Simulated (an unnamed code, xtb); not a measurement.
Bond length: GFN2-xTB against PBE0 for 6 species with C–C bonds (Å; each level at its own relaxed geometries; xtb for GFN2-xTB; the unnamed code for the rest; where no basis is named, def2-SVP; DFT functionals carry a dispersion term only where D3 is named).

| species | quantity | GFN2-xTB | PBE | PBE0 | GFN2-xTB − PBE0 |
|---|---|---|---|---|---|
| Si(Me)3(Vi), singlet | mean C–C bond | 1.324 | 1.349 | 1.338 | -0.015 |
| Si(Vi)(OMe)3, singlet | mean C–C bond | 1.323 | 1.349 | 1.339 | -0.015 |
| Si(Ph)(OMe)3, singlet | mean C–C bond | 1.387 | 1.408 | 1.398 | -0.011 |
| Ge(Et)4, singlet | mean C–C bond | 1.522 | 1.533 | 1.525 | -0.003 |
| Si(OAc)4, singlet | mean C–C bond | 1.493 | 1.505 | 1.494 | -0.001 |
| Ge(OEt)4, singlet | mean C–C bond | 1.520 | 1.523 | 1.514 | +0.006 |

Over these rows GFN2-xTB lies above PBE0 in 1 and below it in 5. Mean signed difference -0.007 Å (median -0.007), mean absolute 0.009 Å. Range: -0.015 (Si(Me)3(Vi), singlet) to +0.006 (Ge(OEt)4, singlet); nearest: Si(OAc)4, singlet.

PBE0 is itself an approximate functional, so these are differences between two approximations. How the rows were picked: each rests on the lowest structure that PBE0 found for a species, here main-group singlets alone whose bonds of this kind lie within 0.06 Å of each other, and only if it has the bonds drawn (isomer and cluster sets apart). 14 such values of this class stand on points that pass the checks (modes over 15 cm⁻¹, clear bonding, no singlet with degenerate open orbitals and, where defined, T1 under 0.022 for singlets or 0.03 for open shells and <S²> within 0.1 of the pure value); species with a large T1 in CCSD(T) are not taken. For 6 of them GFN2-xTB reaches like points (same bonds, angles within 12°, torsions within 30°, angle sums at three-coordinate atoms within 8°) that pass too; the other 8 are left out, so the spread may be understated. All of them are shown. Differences are taken before rounding.
